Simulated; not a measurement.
Isomers of C$_{6}$H$_{14}$Be (singlet), relaxed with PBE-D4/def2-SVP; total energies from the program at CAM-B3LYP-D4/def2-TZVP.

```json
{"isomer": "A", "description": "Be(iPr)2 (C₆H₁₄Be)", "energy (Eh)": "-251.73701"}
{"isomer": "B", "description": "BeMeNp (C6H14Be)", "energy (Eh)": "-251.75927"}
{"isomer": "C", "description": "Be(nPr)2 (C₆H₁₄Be)", "energy (Eh)": "-251.74678"}
```

Work out the relative energies (1 Eh = 2625.5 kJ/mol) and the Boltzmann populations at 500 K from electronic energies alone (R = 8.314 J/mol/K).

ΔE: A 58.4, B 0.0, C 32.8 kJ/mol. RT = 4.16 kJ/mol. Factors exp(−ΔE/RT): A 8e-07, B 1, C 0.000376; sum 1.000. Populations: A 0.0 %, B 100.0 %, C 0.0 %. Zero-point energy, vibrational entropy and symmetry numbers are left out and can shift these; an error of 4 kJ/mol changes a ratio by a factor of 2.6. Over the other density-functional and correlated levels in def2 sets, the gap between B and C ranges from 31 to 46 kJ/mol.

Cost: 3 timed runs behind this (CAM-B3LYP-D4/def2-TZVP single point; inputs of 21 atoms) took 2.8 to 3.1 s of wall time each, on 4 threads of Intel Xeon 6975P-C. The hosts were shared with other jobs. The program was a development build.
